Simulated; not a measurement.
A set of 12 reactions (ligand exchange), with CCSD(T)/CBS values in kJ/mol:

```json
{"reaction": "`F[CH2][ZnH]` + `[OH][GeH3]` → `[ZnH][O][GeH3]` + `CF`", "ΔE": "-105.2"}
{"reaction": "`BC[SiH2]S` + CH₃SH → `CS[SiH2]S` + `BC`", "ΔE": "-49.9"}
{"reaction": "`C=C(Cl)[SiH2][SiH3]` + H–F → `F[SiH2][SiH3]` + `C=CCl`", "ΔE": "-112.1"}
{"reaction": "`F[CH]([SiH3])[GeH3]` + `OC[TeH]` → `OC[Te][GeH3]` + `FC[SiH3]`", "ΔE": "-84.9"}
{"reaction": "`[F][Sn]([F])([F])[SeH]` + H₂Se → `[SeH][SeH]` + `[F][SnH]([F])[F]`", "ΔE": "80.2"}
{"reaction": "`OBS[SiH3]` + H–F → `OBF` + `[SiH3]S`", "ΔE": "-79.9"}
{"reaction": "`[CH3][Sn]([OH])([OH])[OH]` + H–F → `[OH][Sn]([OH])([OH])[F]` + CH₄", "ΔE": "-52.8"}
{"reaction": "`C[Se][SiH](O)F` + `C[SiH](N)O` → `C[Si@H](O)N[Si@@H](O)F` + `C[SeH]`", "ΔE": "-24.1"}
{"reaction": "`NB(Cl)[O][GeH3]` + `NB(O)F` → `OB(F)[NH][GeH3]` + `NB(O)Cl`", "ΔE": "2.6"}
{"reaction": "`OBS[SiH3]` + `[BH2][AlH][OH]` → `[BH2][AlH][O][SiH3]` + `OBS`", "ΔE": "-56.0"}
{"reaction": "`IB1C[SiH2]1` + HCl → `ClB1C[SiH2]1` + HI", "ΔE": "-7.9"}
{"reaction": "`C[CH2][AlH][OH]` + HBr → `C[CH2][AlH][Br]` + H₂O", "ΔE": "-36.6"}
```

Isolated molecules relaxed with PBE0-D4/def2-TZVP; ΔE leaves out vibrations. CCSD(T)/CBS is the MP2 limit (def2-TZVPP, def2-QZVPP) plus CCSD(T) − MP2 in def2-TZVPP, frozen cores. This one scheme is used for every species. Functionals use def2-TZVPP. B3LYP here is the variant with VWN-RPA as its local correlation; programs differ in this. def2 core potentials past Kr. For Br, Ge, I, Se, Sn, Te outer-core shells are correlated without core-valence functions, which leaves a few kJ/mol of doubt a bond. Scalar relativity is left out up to krypton. Each species was taken in one conformer, which may not be the lowest.

Q: Give the mean, mean absolute and largest difference (level minus CCSD(T)/CBS, kJ/mol) for: PBE-D4, B3LYP-D4, ωB97X-V, ωB97M-V, B2PLYP, PBE, r2SCAN, PBE0, B3LYP, HF/def2-TZVPP, MP2/def2-TZVPP, CCSD(T)/def2-TZVPP, HF/def2-QZVPP, SCS-MP2/def2-QZVPP. (Estimate.)

A: Computed: 
```tsv
level	mean	mean absolute	largest
PBE-D4	2.8	7.2	17.0
B3LYP-D4	-2.9	5.9	-10.6
ωB97X-V	-3.5	5.6	-12.0
ωB97M-V	-2.5	5.3	-11.1
B2PLYP	-4.3	6.3	-13.9
PBE	1.2	7.0	17.2
r2SCAN	-2.8	5.3	-15.7
PBE0	-0.9	5.3	12.2
B3LYP	-5.6	9.5	-21.6
HF/def2-TZVPP	-14.9	16.0	-37.7
MP2/def2-TZVPP	0.2	2.4	5.7
CCSD(T)/def2-TZVPP	-0.8	3.2	-6.2
HF/def2-QZVPP	-15.6	17.3	-38.2
SCS-MP2/def2-QZVPP	-2.8	3.8	-7.2
```

The largest T1 diagnostic in the set is 0.016, for `[ZnH][O][GeH3]` (customary mark 0.02).

CCSD(T)/CBS is a level of theory with its own doubt, and the functionals carry their triple-zeta basis error, so these figures describe this set and don't rank the functionals.

Wall times of runs on species here (2 to 15 atoms): PBE-D4/def2-TZVPP single point (45 runs), 0.2 to 8.5 s each on 2 to 4 threads, plus one NVIDIA H100 GPU for one of the runs; wB97X-V/def2-TZVPP single point (45 runs), 0.4 to 23 s each on 2 to 4 threads, plus one NVIDIA H100 GPU for one of the runs; MP2/def2-QZVPP single point (30 runs), 4.2 to 70 s each on 2 to 4 threads, plus one NVIDIA H100 GPU for one of the runs; PBE0-D4/def2-TZVP vibrational analysis (39 runs), 0.8 s to 6.7 min each on 2 to 4 threads. They ran on various AMD EPYC, Arm Neoverse and Intel Xeon processors (where recorded). Some hosts and some GPUs were shared, so the times are rough. The program was a development build.
